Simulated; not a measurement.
Calculated with an electronic-structure code (gas phase, PBE0-D4/def2-TZVP geometries, no zero-point term in ΔE). CCSD(T)/CBS adds triple-zeta CCSD(T) − MP2 to the extrapolated MP2 energy (def2 sets, frozen cores). This one scheme is used for every species. Functionals use def2-TZVPP. B3LYP here is the variant with VWN-RPA as its local correlation; programs differ in this. Each species was taken in one conformer, which may not be the lowest.

`NC(F)(F)N[SiH3]` + `O[SiH3]` → `NC(F)(F)O[SiH3]` + `N[SiH3]`  (substitution at a C–N bond)

**Question.** Is it downhill or uphill in electronic energy at CCSD(T)/CBS, and by how much? (Best estimate.)

**Answer.** The calculation gave: Uphill: ΔE = +13.0 kJ/mol.

**Question.** What do these levels give: PBE0-D4, ωB97M-V, B3LYP, HF/def2-TZVPP, MP2/def2-TZVPP, SCS-MP2/def2-TZVPP, CCSD/def2-TZVPP, HF/def2-QZVPP, SCS-MP2/def2-QZVPP, HF/CBS(def2), MP2/CBS(def2), CCSD/CBS(def2)? (An estimate is asked.)

**Answer.** The calculation gave: PBE0-D4 12.2, ωB97M-V 10.9, B3LYP 7.3, HF/def2-TZVPP 0.0, MP2/def2-TZVPP 15.4, SCS-MP2/def2-TZVPP 12.9, CCSD/def2-TZVPP 10.8, HF/def2-QZVPP -0.5, SCS-MP2/def2-QZVPP 13.3, HF/CBS(def2) -0.6, MP2/CBS(def2) 16.4, CCSD/CBS(def2) 11.8 kJ/mol.

Largest T1 diagnostic among the species: 0.012.

The D4 term adds +3.1 kJ/mol with B3LYP and +1.6 kJ/mol with PBE0; it sums over pairs of atoms, weighted by their polarisabilities, and B3LYP, whose exchange is more repulsive, gets the larger term. In def2-TZVPP, CCSD(T) changes the Hartree–Fock value by +12.0 kJ/mol (the triples alone add +1.2 kJ/mol) and MP2 changes it by +15.5 kJ/mol.

Wall times of runs on species here (6 to 12 atoms): PBE0-D4/def2-TZVPP single point (4 runs), 0.6 to 9.6 s each on 2 to 4 threads; wB97M-V/def2-TZVPP single point (4 runs), 2.3 to 24 s each on 2 to 4 threads; PBE0-D4/def2-TZVP vibrational analysis (2 runs), 15 to 22 s each on 2 to 4 threads; CCSD(T)/def2-QZVPP single point, 49 s on 4 threads. They ran on various AMD EPYC, Arm Neoverse and Intel Xeon processors (where recorded). Some hosts were shared, so the times are rough. The program was a development build.
